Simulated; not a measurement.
Kinetic energies: the exact non-interacting value of the Kohn-Sham orbitals and orbital-free approximations, as 100 (|E| - |E exact|)/|E exact|, negative where the magnitude is too small. Species: Cn [Rn] 5f14 6d10 7s2; Cs [Xe] 6s1; Bi3+ [Hg]; In19+ [Ar] 3d10 4s2. All-electron calculation, non-relativistic Kohn-Sham, exchange-only B88, spin-polarised, spherical densities, point nucleus. Program: a radial shooting solver on a logarithmic mesh with Libxc functionals. Every spin shell is full or empty, so the densities are truly spherical. Functionals are evaluated on that one density, not self-consistently.

| functional | Cn | Cs | Bi3+ | In19+ |
|---|---|---|---|---|
| exact (hartree) | 40937.9 | 7553.92 | 20094.0 | 5593.68 |
| Thomas-Fermi | -4.13 | -5.17 | -4.55 | -5.40 |
| von Weizsacker | -68.40 | -59.72 | -65.03 | -56.76 |
| TF + vW | +27.46 | +35.11 | +30.41 | +37.84 |
| TF + vW/5 | +2.19 | +2.89 | +2.44 | +3.25 |
| LC94 | +0.04 | +0.04 | +0.03 | +0.15 |
| APBEK | +0.05 | +0.09 | +0.05 | +0.20 |
| revAPBEK | +0.17 | +0.26 | +0.19 | +0.40 |
| Perdew 92 | -0.61 | -0.69 | -0.66 | -0.59 |
| Thakkar | -0.86 | -0.63 | -0.78 | -0.46 |
| Pearson | -0.74 | -0.91 | -0.82 | -0.91 |
| LKT | +14.03 | +18.47 | +15.70 | +20.25 |
| PG1 | +10.90 | +14.48 | +12.24 | +16.00 |
| DePristo-Kress | -0.20 | -0.13 | -0.19 | -0.01 |
| Ernzerhof | -0.45 | -0.43 | -0.46 | -0.28 |

Time and hardware: 4 timed runs behind this took 0.26 to 0.63 s of wall time each, on one thread (processor not recorded).
